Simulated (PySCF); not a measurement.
**Ionisation energy of Po⁵⁸⁺ by level of theory**

Po⁵⁸⁺ [Ar] 3d8 [3d3/2^4 3d5/2^4, M_J = 4] → Po⁵⁹⁺ [Ar] 3d7 [3d3/2^4 3d5/2^3, M_J = 9/2], as a difference of total energies. Calculation: PySCF 2.14, in an even-tempered Gaussian basis (15 s from 18 bohr⁻², ratio 2.8; 13 p from 23 bohr⁻², ratio 2.8; 8 d from 23 bohr⁻², ratio 2.8; 3 f from 81 bohr⁻², ratio 3); the two-component X2C-1e Hamiltonian. Correlated levels: [Ne] frozen; the 72 highest virtual spinors dropped. "Screened" scales the spin-orbit matrix elements by Boettger's factors to mimic the two-electron term; Breit and QED terms are absent.

| method | ionisation energy (eV) |
| --- | --- |
| GHF (spin-free) | 6135.0 |
| GMP2 (spin-free) | 6136.2 |
| GHF (screened spin-orbit) | 6086.7 |
| GMP2 (screened spin-orbit) | 6087.8 |

Breit and QED terms and the two-electron picture change are absent.

The spin-free rows relax to the high-spin LS determinant and lack the spin-orbit shift.

The labels give the starting determinants; with spin-orbit coupling the two ends relaxed to ⟨J²⟩ = 20.00, ⟨L²⟩ = 13.33, ⟨S²⟩ = 1.80 and ⟨J²⟩ = 24.75, ⟨L²⟩ = 16.39, ⟨S²⟩ = 2.49.

For comparison: 6084 ± 6 eV (theoretical estimate listed by NIST; NIST Atomic Spectra Database, ionization energies).
